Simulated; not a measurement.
All-electron atom: Cr9+ in [Ne] 3s1 3p4 (not the ground configuration). All-electron calculation, scalar-relativistic Kohn-Sham, PBEsol, spin-polarised, spherical densities, finite nucleus; open shells are filled with parallel spins first; Fermi nuclear charge, rms radius 3.6452 fm. Program: a radial shooting solver on a logarithmic mesh with Libxc functionals.

Normalised radial functions P(r) = r R(r), r in bohr:

r	3s up
0.002097	0.0624
0.002958	0.0857
0.00414	0.1159
0.005839	0.1558
0.008171	0.2045
0.01153	0.2631
0.01613	0.3241
0.02275	0.3782
0.03209	0.4008
0.04491	0.3581
0.06335	0.2082
0.08864	-0.0615
0.125	-0.4157
0.175	-0.6790
0.2468	-0.6119
0.3482	-0.0508
0.4872	0.7582
0.6872	1.2633
0.9616	1.0468
1.356	0.4522
1.898	0.0939
2.677	0.0067

3s up: eigenvalue -260.06 eV, 2 radial nodes at r = 0.0830, 0.356 bohr, <r> = 0.800 bohr, 90 % of the charge inside 1.17 bohr.

The calculation behind this took 0.13 s of wall time on one thread (processor not recorded).
